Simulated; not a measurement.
Computed with an electronic-structure code on PBE0-D4/def2-TZVP structures; ΔE is electronic, products minus reactants. CBS: MP2 limit from def2 TZ/QZ plus the TZ coupled-cluster correction, frozen cores. Functionals use def2-TZVPP. B3LYP here is the variant with VWN-RPA as its local correlation; programs differ in this. For Ge outer-core shells are correlated without core-valence functions, which leaves a few kJ/mol of doubt a bond. Scalar relativity is left out up to krypton. Each species was taken in one conformer, which may not be the lowest. Close contacts that the SMILES don't draw, and that count in the energies: H···Si 1.61 Å in `ClC1[SiH2][SiH2]1`.

Consider the redistribution: `N[B]([GeH3])CF` + `ClC1[SiH2][SiH2]1` → `NB(Cl)CF` + `[GeH3][CH]1[SiH2][SiH2]1`.

| level | ΔE (eV) |
| --- | --- |
| PBE-D4 | -1.96 |
| ωB97M-V | -2.06 |
| r2SCAN | -2.22 |
| B3LYP | -2.06 |
| HF/def2-TZVPP | -2.43 |
| MP2/def2-TZVPP | -2.34 |
| SCS-MP2/def2-TZVPP | -2.29 |
| CCSD/CBS(def2) | -2.20 |

**Question.** What does CCSD(T)/CBS give? (An estimate is asked.)

**Answer.** The calculation gave: -2.18 eV. The listed levels differ from it by 0.22, 0.12, -0.04, 0.12, -0.25, -0.16, -0.11, -0.02 eV.

Largest T1 diagnostic among the species: 0.015.

From PBE to PBE0 (25 % exact exchange), in def2-TZVPP and without D4, ΔE moves by −0.16 eV. In def2-TZVPP, CCSD(T) changes the Hartree–Fock value by +0.24 eV (the triples alone add +0.03 eV) and MP2 changes it by +0.08 eV.

CCSD(T)/CBS has its own doubt, a few kJ/mol and more with outer-core shells, so smaller differences from it don't rank the levels.

Wall times of runs on species here (9 to 12 atoms): PBE-D4/def2-TZVPP single point (4 runs), 2.6 to 4 s each on 2 to 4 threads; B97M-V/def2-TZVPP single point (2 runs), 14 s each on 2 threads; PBE0-D4/def2-TZVP relaxation (4 runs), 17 to 75 s each on 2 to 4 threads; PBE0-D4/def2-TZVP vibrational analysis (2 runs), 2.9 min each on 2 threads. They ran on Arm Neoverse V1 or Intel Xeon Platinum 8488C. The hosts were shared, and the program was a development build.
